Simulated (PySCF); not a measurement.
**La(CH3)3 at several levels of theory**

Computed with PySCF 2.14.0 (density fitting, no spin-orbit coupling) at the geometry relaxed with r2SCAN:

```xyz
13
La(CH3)3 (singlet)
La    0.0000    0.0000    1.0212
C     2.2730    0.0001   -0.0167
H     2.3488    0.7604   -0.8192
H     3.0934    0.2147    0.6985
H     2.5044   -0.9787   -0.4819
C    -1.1366    1.9684   -0.0167
H    -1.8329    1.6539   -0.8192
H    -1.7326    2.5717    0.6985
H    -0.4046    2.6582   -0.4819
C    -1.1364   -1.9685   -0.0167
H    -0.5158   -2.4143   -0.8192
H    -1.3608   -2.7863    0.6985
H    -2.0998   -1.6795   -0.4819
```

```tsv
level	basis	state	HOMO (eV)	gap (eV)	charge on La1 (e)	population of f-type functions on La1 (core shells left out)	dipole about the centre of mass (D)	largest force component (eV/Å)
r2SCAN	La def2-SVP with ECP46, C def2-SVP, H def2-SVP	singlet	-5.01	3.29	1.08	0.07	4.90	0.02
M06-L	the same	singlet	-4.88	3.41	1.30	0.06	5.36	0.48
r2SCAN	La def2-TZVP with ECP46, C def2-TZVP, H def2-TZVP	singlet	-5.11	3.29	1.36	0.07	5.22	0.30
r2SCAN	La x2c-SVPall, C x2c-SVPall, H x2c-SVPall	singlet	-5.05	3.29	1.00	0.11	5.00	0.52
```

Charges are Mulliken's, which hang on the basis. The relaxation used the grid (50, 194), these runs (75, 302) or, all-electron (x2c bases, spin-free X2C Hamiltonian), (99, 590).

Problem. A further run in the first row's basis gives HOMO (eV) -8.69, gap (eV) 8.58, charge on La1 (e) 1.45, population of f-type functions on La1 (core shells left out) 0.09, dipole about the centre of mass (D) 6.30, largest force component (eV/Å) 0.68. Which level was it?
A. HF
B. B3LYP
C. TPSS

Solution. A. The others give HOMO -4.90 eV (TPSS); -5.77 eV (B3LYP).

In the first row's basis the gap widens with exact exchange: 2.9 to 3.4 eV for TPSS, r2SCAN, M06-L (none); 4.0 eV for B3LYP (a fixed share); 8.6 eV for Hartree–Fock (rising or full at long range).

No frequency check is given that shows the relaxed geometry to be a minimum.

Cost: 7 timed runs behind this (inputs of 13 atoms) took 4.7 to 79 s of wall time each (median 21 s), on 2 threads of AMD EPYC 7R43 (Zen 3). The hosts were shared with other jobs.
